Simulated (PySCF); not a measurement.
A PySCF script (with the pyscf-properties extension) for the NMR shieldings of `BC(B)(C)C=C`, C$_{4}$H$_{10}$B$_{2}$, on a GFN2-xTB geometry:

```python
import basis_set_exchange as bse
import numpy as np
from pyscf import gto, dft
from pyscf.prop import nmr

atoms = """
B    -0.759673    0.307106    1.403074
C    -0.281294   -0.047149   -0.061506
B    -0.483555    1.375964   -0.722032
C    -1.196989   -1.107826   -0.710758
C     1.154651   -0.503320   -0.126153
C     2.211565    0.116207    0.366345
H    -1.896059    0.243998    1.670129
H     0.007278    0.624069    2.223684
H     0.382481    2.158870   -0.723207
H    -1.506052    1.642749   -1.221948
H    -0.934253   -1.252922   -1.757795
H    -1.094049   -2.063511   -0.198197
H    -2.238883   -0.805069   -0.660429
H     1.291491   -1.442875   -0.648406
H     2.132468    1.053881    0.889600
H     3.203275   -0.291228    0.266187
"""
names = dict.fromkeys(["B", "C", "H"], "pcSseg-1")
basis = {el: gto.basis.parse(bse.get_basis(n, elements=[el], fmt="nwchem")) for el, n in names.items()}
mol = gto.M(atom=atoms, basis=basis, charge=0, verbose=0)
mf = dft.RKS(mol, xc="PBE0")
mf.grids.level = 2
mf.grids.alignment = dft.numint.BLKSIZE   # the property module wants whole blocks of grid points
mf.conv_tol = 1e-9
mf.kernel()

calc = nmr.RKS(mf)   # GIAO
C = mf.mo_coeff
Co = C[:, mf.mo_occ > 0]
resp = mf.gen_response(singlet=True, hermi=2)
def vind(x):   # induced exchange potential for any number of trial vectors
    d = np.einsum("pi,xij,qj->xpq", C, 2 * x.reshape(-1, C.shape[1], Co.shape[1]), Co, optimize=True)
    return np.einsum("xpq,pi,qj->xij", resp(d - d.transpose(0, 2, 1)), C, Co, optimize=True).ravel()
mo1, _ = nmr.rhf.solve_mo1(calc, with_cphf=vind)
sigma = calc.kernel(mo1)
for i, s in enumerate(sigma):   # ppm
    print("%2d %-2s %9.2f" % (i, mol.atom_pure_symbol(i), np.trace(s) / 3))
```

Problem. What does it print?

Solution. 
```
 0 B       3.15
 1 C      93.95
 2 B       2.71
 3 C     160.39
 4 C      32.08
 5 C      68.32
 6 H      23.58
 7 H      23.60
 8 H      23.71
 9 H      23.54
10 H      30.01
11 H      30.11
12 H      29.20
13 H      25.62
14 H      25.47
15 H      26.03
```

These numbers come from an equivalent density-fitted implementation of the same equations, which agrees with the script to about 0.01 ppm for H and up to a few tenths of a ppm for heavy atoms, so last digits may differ.

Size and cost of the density-fitted run: 152 basis functions, 38 s wall time on 1 thread of an AMD EPYC, shared host; peak memory 0.72 GiB.
